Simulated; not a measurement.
Reactions of `C=N[CH](O)[GeH3]`.

Program: an electronic-structure code. Geometries: PBE0-D4/def2-TZVP. ΔE: electronic, gas phase. CBS: MP2 limit from def2 TZ/QZ plus the TZ coupled-cluster correction, frozen cores. This one scheme is used for every species. def2 core potentials past Kr. For Ge, In outer-core shells are correlated without core-valence functions, which leaves a few kJ/mol of doubt a bond. Scalar relativity is left out up to krypton. Each species was taken in one conformer, which may not be the lowest.

(1) Order these by ΔE at CCSD(T)/CBS, lowest first. (An estimate is asked.)
A. `C=N[CH](O)[GeH3]` + `SS` → `S[S][GeH3]` + `C=NCO`
B. `C=N[CH](O)[GeH3]` + `C=C(O)F` → `O/C(F)=[CH]\[GeH3]` + `C=NCO`
C. `C=N[CH](O)[GeH3]` + `C[NH][InH2]` → `C[N]([GeH3])[InH2]` + `C=NCO`
D. `C=N[CH](O)[GeH3]` + H–F → `C=N[CH](F)[GeH3]` + H₂O
E. `C=N[CH](O)[GeH3]` + NH₃ → `N[CH](O)[GeH3]` + `C=N`
F. `C=N[CH](O)[GeH3]` + H₂ → `C=N[CH2][GeH3]` + H₂O
G. `C=N[CH](O)[GeH3]` + H₂ → `O[CH2][GeH3]` + `C=N`

Largest T1 diagnostic: 0.016, for `C[NH][InH2]`.

## Answers

(1) F (-103.7 kJ/mol), A (-72.0 kJ/mol), G (-48.0 kJ/mol), C (-39.3 kJ/mol), B (-22.5 kJ/mol), D (+6.7 kJ/mol), E (+38.1 kJ/mol).

Wall-clock times of runs on species here: PBE0-D4/def2-TZVP vibrational analysis (14 runs), 0.15 s to 4.5 min each. They ran on 2 to 4 threads of various AMD EPYC, Arm Neoverse and Intel Xeon processors (where recorded), plus one NVIDIA H100 GPU for one of the runs. Some shared hosts and GPUs; development build.
